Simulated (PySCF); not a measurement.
Sn(Me)(OH)2(OMe), SMILES C[O][Sn]([CH3])([OH])[OH] (PBE0/def2-SVP optimised geometry):

```
14

C     -1.778    -2.061    -1.671
O     -0.642    -1.248    -1.588
Sn    -0.267    -0.117     0.000
C     -1.115     1.829     0.000
O      1.709    -0.117     0.000
O     -0.938    -1.100     1.582
H     -2.675    -1.502    -2.003
H     -1.597    -2.856    -2.415
H     -2.032    -2.553    -0.713
H     -0.329     2.553     0.253
H     -1.917     1.868     0.748
H     -1.516     2.048    -0.998
H      2.032    -0.726    -0.676
H     -0.375    -1.850     1.808
```

Calculation: PySCF with PBE0/def2-TZVP, def2 effective core potentials past Kr.

### Question
What are the frontier orbital energies and the dipole moment?

### Answer
HOMO-2 -8.56 eV, HOMO-1 -8.10 eV, HOMO -7.65 eV, LUMO -0.87 eV, LUMO+1 0.66 eV; dipole moment 1.17 D.

On the same geometry PBE/def2-TZVP, def2 effective core potentials past Kr run with PySCF gives HOMO-2 -6.88 eV, HOMO-1 -6.59 eV, HOMO -6.05 eV, LUMO -1.85 eV, LUMO+1 -0.16 eV; dipole moment 1.08 D.
